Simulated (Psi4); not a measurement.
HAl, singlet, geometry from GFN2-xTB (such geometries of metal compounds can be far from the true shape), with bond 1-2 at 1.6 times its length. The run is spin-restricted (closed shell); no broken-symmetry solution was tried, though one can lie lower in a stretched bond, and a restricted one can make the bond too ionic.

Psi4 was given this input:
```
memory 2 GB

molecule {
0 1
  Al    0.00000000    0.00000000   -1.08306471
  H     0.00000000    0.00000000    1.49785545
}

set basis pcseg-1

energy('m06-2x')
print_variables()
```

Problem. Give the nuclear repulsion energy at the level M06-2X/pcseg-1 run with Psi4 1.11.

Solution. 2.6654 Eh

Problem. Predict the dipole moment from M06-2X/pcseg-1.

Solution. 4.04 D

Problem. What is the computed total energy (M06-2X/pcseg-1)?

Solution. -242.8834 Eh

Problem. Predict the number of basis functions from M06-2X/pcseg-1.

Solution. 23
